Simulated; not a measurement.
The numbers below are computed, except where a source is named.
All-electron atom: Bk V in [Rn] 5f7.

Level of theory: scalar-relativistic Kohn-Sham, BLYP, spin-polarised, spherical densities, finite nucleus; open shells are filled with parallel spins first (spin-orbit coupling, left out, can overturn this in heavy ions); Fermi nuclear charge, rms radius 5.82 fm (estimated from 0.836 A^(1/3) + 0.57 fm) (a radial shooting solver on a logarithmic mesh with Libxc functionals).

Energy parts (hartree):
| part | energy |
|---|---|
| total | -32046.6920 |
| kinetic | 38541.3408 |
| electron-nucleus | -81750.3467 |
| Hartree | 11682.1104 |
| exchange-correlation | -519.7966 |

Orbitals (lengths in bohr, moments of r in powers of bohr; r(90%) holds 90 % of the orbital's charge):
\begin{tabular}{lrrrrr}
orbital & occ. & eigenvalue (hartree) & <r> & <1/r> & r(90%) \\ \hline
1s down & 1 & -4855.118 & 0.01260 & 135.3 & 0.0235 \\
1s up & 1 & -4855.118 & 0.01260 & 135.3 & 0.0235 \\
2s up & 1 & -928.1240 & 0.05284 & 31.93 & 0.0828 \\
2s down & 1 & -928.1229 & 0.05284 & 31.93 & 0.0828 \\
2p up & 3 & -756.6427 & 0.04999 & 25.86 & 0.0819 \\
2p down & 3 & -756.6416 & 0.04999 & 25.86 & 0.0819 \\
3s up & 1 & -239.5672 & 0.1365 & 11.71 & 0.201 \\
3s down & 1 & -239.5323 & 0.1365 & 11.71 & 0.201 \\
3p up & 3 & -192.5424 & 0.1419 & 10.02 & 0.212 \\
3p down & 3 & -192.5056 & 0.1419 & 10.02 & 0.212 \\
3d up & 5 & -154.9166 & 0.1295 & 9.236 & 0.200 \\
3d down & 5 & -154.8876 & 0.1295 & 9.237 & 0.200 \\
4s up & 1 & -64.13036 & 0.2939 & 5.129 & 0.420 \\
4s down & 1 & -64.10790 & 0.2939 & 5.128 & 0.420 \\
4p up & 3 & -48.79491 & 0.3188 & 4.448 & 0.460 \\
4p down & 3 & -48.77621 & 0.3188 & 4.448 & 0.460 \\
4d up & 5 & -34.48180 & 0.3298 & 4.016 & 0.487 \\
4d down & 5 & -34.46094 & 0.3298 & 4.016 & 0.487 \\
4f up & 7 & -19.73864 & 0.3214 & 3.678 & 0.495 \\
4f down & 7 & -19.70529 & 0.3213 & 3.678 & 0.494 \\
5s up & 1 & -15.89576 & 0.6015 & 2.353 & 0.847 \\
5s down & 1 & -15.78705 & 0.5999 & 2.362 & 0.845 \\
5p up & 3 & -11.03498 & 0.6794 & 2.014 & 0.964 \\
5p down & 3 & -10.89588 & 0.6773 & 2.022 & 0.962 \\
5d up & 5 & -6.21498 & 0.7861 & 1.690 & 1.14 \\
5d down & 5 & -6.05267 & 0.7842 & 1.697 & 1.14 \\
6s up & 1 & -3.62433 & 1.291 & 1.029 & 1.82 \\
6s down & 1 & -3.48507 & 1.304 & 1.016 & 1.85 \\
6p up & 3 & -2.39906 & 1.569 & 0.8258 & 2.24 \\
6p down & 3 & -2.29857 & 1.597 & 0.8081 & 2.28 \\
5f up & 7 & -1.80075 & 1.105 & 1.184 & 1.72 \\
5f down & 0 & -1.64318 & 1.130 & 1.167 & 1.78 \\
\end{tabular}

The highest occupied level is 5f up at -49.001 eV. Summed over all electrons, <r^2> = 45.83 bohr^2, which gives a Langevin (diamagnetic) susceptibility term of -36.3 x 10^-6 cm^3/mol. The density falls to 0.001 e/bohr^3 at r = 3.26 bohr. The electron density at the nucleus is 1.055e+07 e/bohr^3 (large components only).

Run time: the calculation behind this took 0.32 s on one thread (processor not recorded).
